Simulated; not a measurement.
A geometry optimisation was started from the structure below. C2H8F2Si2, drawn as C[Si@@H](F)[SiH2]CF.

```xyz
14

C     -2.4391    -0.3757    -0.1016
C      2.4529     0.3108     0.1310
F      0.3199     2.2518    -0.2029
Si     0.6701     0.7460     0.4698
Si    -0.6543    -0.8023    -0.4431
F     -2.7396     0.8460    -0.6725
H     -3.0947    -1.1578    -0.5363
H     -2.6030    -0.3226     0.9943
H      2.6812    -0.6809     0.5727
H      3.1130     1.0786     0.5839
H      2.6229     0.2758    -0.9647
H      0.4417     0.7902     1.9214
H     -0.3432    -2.1142     0.1430
H     -0.4275    -0.8457    -1.8951
```
Charge 0, spin multiplicity 1.

### Question
Describe the outcome of relaxing it with PBE0/def2-TZVP, restricted as run.

### Answer
After 15 energy evaluations the energy has fallen by 6.15 kcal/mol and the intended bonds are there. The end point (C1): minimum.

Final geometry:
Distances (Å): C1–Si5 1.903, C1–F6 1.389, C1–H7 1.095, C1–H8 1.095, C2–Si4 1.861, C2–H9 1.094, C2–H10 1.093, C2–H11 1.092, F3–Si4 1.608, Si4–Si5 2.352, Si4–H12 1.490, Si5–H13 1.493, Si5–H14 1.489; angles (°): Si5–C1–F6 110.7, Si5–C1–H7 111.0, Si5–C1–H8 110.9, F6–C1–H7 108.1, F6–C1–H8 108.2, H7–C1–H8 107.8, Si4–C2–H9 110.2, Si4–C2–H10 110.4, Si4–C2–H11 111.4, H9–C2–H10 108.1, H9–C2–H11 108.2, H10–C2–H11 108.4, C2–Si4–F3 108.5, C2–Si4–Si5 112.2, C2–Si4–H12 110.0, F3–Si4–Si5 109.3, F3–Si4–H12 106.9, Si5–Si4–H12 109.6, C1–Si5–Si4 112.7, C1–Si5–H13 106.4, C1–Si5–H14 109.7, Si4–Si5–H13 108.5, Si4–Si5–H14 111.1, H13–Si5–H14 108.2.

Another start of this set ends 56.3 kcal/mol lower at this level (C[Si](C)(F)[SiH2]F; Cs). Bonds are judged by distance (1.2 times the sum of covalent radii, 1.32 for bridging hydrogen, 1.5 where pieces are held stiffly; atoms across a flat four-ring of two O, N, S or halogen bridges, and doubly bridged s-block atoms, are not joined).
